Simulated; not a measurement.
Reaction (cleavage of the Si–Si bond): `[SiH3][SiH]1BN1` + `CB1CN1` → `CB1CN1[SiH3]` + `B1N[SiH2]1`

Isolated molecules relaxed with PBE0-D4/def2-TZVP; ΔE leaves out vibrations. CBS: MP2 limit from def2 TZ/QZ plus the TZ coupled-cluster correction, frozen cores. Functionals use def2-TZVPP.

```csv
level,ΔE (eV)
B2PLYP,-0.74
MP2/def2-QZVPP,-0.80
```

Task: What does CCSD(T)/CBS give? (An estimate is asked.)

Result: the program gave: -0.71 eV. The listed levels differ from it by -0.03, -0.09 eV.

Largest T1 diagnostic among the species: 0.015.

In def2-TZVPP, CCSD(T) changes the Hartree–Fock value by +0.22 eV (the triples alone add +0.03 eV) and MP2 changes it by +0.13 eV. From PBE to PBE0 (25 % exact exchange), in def2-TZVPP and without D4, ΔE moves by −0.07 eV.

CCSD(T)/CBS has its own doubt, a few kJ/mol and more with outer-core shells, so smaller differences from it don't rank the levels.

Wall times of runs on species here: PBE0-D4/def2-TZVP vibrational analysis (3 runs), 46 s to 3.1 min each. They ran on 2 threads of Arm Neoverse V1. Shared hosts; development build.
